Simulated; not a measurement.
Mulliken charges of C2H4INSi, SMILES `I[SiH2]C1=NC1` from PBE/def2-TZVPP (PBE0-D4/def2-TZVP geometry).

```
atom   x (Å)   y (Å)   z (Å)  charge (e)
  I1  -0.812   2.900  -0.103      -0.109
 Si2   0.569   1.062  -0.895       0.294
  C3   0.239  -0.375   0.226      -0.026
  N4   0.827  -1.122   1.048      -0.118
  C5  -0.647  -1.354   0.845      -0.147
  H6   0.148   0.707  -2.269      -0.033
  H7   1.995   1.446  -0.833      -0.030
  H8  -1.301  -1.058   1.659       0.085
  H9  -0.929  -2.253   0.305       0.083
```

Question: By hand: the dipole of these point charges (1 e Å = 4.8032 D).

Answer: Σ q r = (-0.005, -0.006, -0.239) e Å, of length 0.239 e Å = 1.15 D.

Question: How does the dipole of the full density compare? (Best estimate.)

Answer: The calculation gave: (-0.167, 0.072, -0.277) e Å, 1.59 D; the point charges give 0.72 times that, at 33° from its direction.

Point charges leave out the atoms' own dipoles, such as those of lone pairs, and Mulliken's split depends on the basis, so the two needn't agree.

Wall-clock times of runs on this molecule (9 atoms): PBE0-D4/def2-TZVPP single point, 3.7 s; PBE0-D4/def2-TZVP relaxation, 36 s. They ran on 4 threads of Arm Neoverse V1. The hosts were shared, and the program was a development build.
